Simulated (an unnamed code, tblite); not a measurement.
Removing and adding an electron: Ni(bpy)I2 (C₁₀H₈I₂N₂Ni). Charge 0, multiplicity 1. Geometry: PBE-D4/def2-SVP. The unnamed code, gas phase; energy differences of separate SCF runs; the oxidised species was run as a doublet alone; the reduced species was run as a doublet alone.

Cartesian coordinates in Å:
```
Ni 0.359 1.608 -1.489
N 1.287 0.094 -0.774
C 2.567 -0.268 -1.028
C 3.202 -1.314 -0.357
C 2.498 -2.033 0.622
C 1.180 -1.660 0.899
C 0.601 -0.589 0.198
C -0.750 -0.081 0.422
C -1.701 -0.679 1.265
C -2.978 -0.119 1.370
C -3.264 1.032 0.620
C -2.272 1.587 -0.191
N -1.030 1.057 -0.291
H 3.065 0.305 -1.827
H 4.243 -1.559 -0.612
H 2.969 -2.865 1.165
H 0.598 -2.187 1.668
H -1.440 -1.587 1.824
H -3.737 -0.577 2.021
H -4.253 1.511 0.659
H -2.438 2.507 -0.774
I -0.493 3.945 -1.853
I 1.790 1.873 -3.538
```

In the def2 sets I takes a core potential; there is no spin–orbit coupling. The xTB rows come from tblite. Single mean-field runs in def2-TZVP are fitted with def2-universal-jkfit. HOMO above LUMO, or a gap near zero within one spin, warns that the state may not be the lowest or that an electron is smeared out. The order of the spin states hangs on the level: the triplet lies 0.64 eV below the singlet at PBE0-D4/def2-TZVP, but 0.15 eV above it at PBE-D4/def2-TZVP.

```csv
level,−HOMO (eV),vertical IE (eV),−LUMO (eV),vertical EA (eV),HOMO–LUMO gap (eV),IE − EA (eV),remarks
GFN1-xTB,9.49,12.08,8.93,6.72,0.55,5.36,–
GFN2-xTB,10.10,12.34,9.13,7.09,0.98,5.26,–
PBE-D4/def2-TZVP,4.70,6.91,3.61,1.78,1.08,5.14,"HOMO above zero (-1 doublet), gap within one spin near zero (+1 doublet), restricted SCF unstable in HF (singlet)"
BLYP-D4/def2-TZVP,4.53,–,3.43,1.63,1.09,–,"HOMO above zero (-1 doublet), restricted SCF unstable in HF (singlet)"
r2SCAN-D4/def2-TZVP,4.90,6.95,3.61,1.85,1.30,5.10,"restricted SCF unstable in HF (singlet), spin-contaminated (⟨S²⟩ 0.93) (+1 doublet)"
```

Run but left out: BLYP-D4/def2-TZVP (charge +1 doublet: an occupied level 0.01 eV above an empty one); PBE0-D4/def2-TZVP, LC-ωPBE/def2-TZVP, ωB97M-V/def2-TZVP (charge +1 doublet: ⟨S²⟩ 1.42 to 1.46, where a pure state has 0.75); PBE0-D4/def2-TZVP, LC-ωPBE/def2-TZVP, ωB97M-V/def2-TZVP (charge -1 doublet: ⟨S²⟩ 1.06 to 1.08, where a pure state has 0.75).   A HOMO above zero means that the electron is unbound at that level or that self-interaction error raises the level; the energy of removing that electron tells which. Raw xTB energy differences between charge states are shifted by several eV; the methods need an empirical correction for them. Sets without diffuse functions give affinities that are too small.

Wall-clock times with 23 atoms in the input: BLYP-D4/def2-TZVP single point in the unnamed code (2 runs), 6.5 to 7 s each on one NVIDIA H100 GPU, with 2 threads; PBE-D4/def2-TZVP single point in the unnamed code (3 runs), 7 to 26 s each on one NVIDIA H100 GPU, with 2 threads; r2SCAN-D4/def2-TZVP single point in the unnamed code (3 runs), 10 to 25 s each on one NVIDIA H100 GPU, with 2 threads. They ran on 2 threads of AMD EPYC 7R13, plus one NVIDIA H100 GPU. The hosts and some GPUs were shared, so the times are rough. The unnamed code was a development build.
